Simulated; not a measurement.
Stepwise reaction of `C=C[Si](F)(F)F` with hydrogen chloride, as a gas-phase model of exchange steps in deposition or etching. ΔE in kJ/mol; ΔG adds harmonic PBE0-D4 terms to CCSD(T)/CBS, at 1 bar.

Gas-phase electronic energies from the program, PBE0-D4/def2-TZVP geometries. CCSD(T)/CBS is the MP2 limit (def2-TZVPP, def2-QZVPP) plus CCSD(T) − MP2 in def2-TZVPP, frozen cores. This one scheme is used for every species. Functionals use def2-TZVPP. B3LYP here is the variant with VWN-RPA as its local correlation; programs differ in this. One conformer a species, not always the lowest.

```csv
step,reaction,PBE-D4,B3LYP-D4,ωB97M-V,CCSD(T)/CBS,ΔG(400 K)
1,`C=C[Si](F)(F)F` + HCl → `C=C[Si](F)(F)Cl` + H–F,43.8,54.0,53.0,52.1,56.9
3,`C=C[Si](F)(Cl)Cl` + HCl → `C=C[Si](Cl)(Cl)Cl` + H–F,39.0,48.9,48.0,44.1,49.6
```

(1) Give the row of step 2, `C=C[Si](F)(F)Cl` + HCl → `C=C[Si](F)(Cl)Cl` + H–F. (An estimate is asked.)

(2) By hand: ΔE of the 3 steps together at CCSD(T)/CBS.

Answers

(1) Computed: 
| step | reaction | PBE-D4 | B3LYP-D4 | ωB97M-V | CCSD(T)/CBS | ΔG(400 K) |
| --- | --- | --- | --- | --- | --- | --- |
| 2 | `C=C[Si](F)(F)Cl` + HCl → `C=C[Si](F)(Cl)Cl` + H–F | 41.9 | 52.0 | 51.1 | 48.7 | 53.7 |

(2) (52.1) + (48.7) + (44.1) = 144.9 kJ/mol, or 48.3 kJ/mol a step.

In ΔE each step is lower than the one before. All are uphill at CCSD(T)/CBS. ΔG lies between 49.6 and 56.9 kJ/mol a step. PBE-D4 differs from CCSD(T)/CBS by -8.3 to -5.1 kJ/mol a step. Isolated molecules leave out the surface, adducts and barriers. Largest T1 diagnostic: 0.012.

Wall-clock times of runs on species here (2 to 9 atoms): CCSD(T)/def2-QZVPP single point (2 runs), 0.75 to 0.95 s each on 2 threads; B3LYP-D4/def2-TZVPP single point (6 runs), 0.25 to 6 s each on 2 to 4 threads; MP2/def2-QZVPP single point (4 runs), 14 to 20 s each on 4 threads; PBE0-D4/def2-TZVP vibrational analysis (6 runs), 1.2 s to 2.8 min each on 2 to 4 threads. They ran on various Arm Neoverse and Intel Xeon processors (where recorded). Some hosts were shared, and the program was a development build.
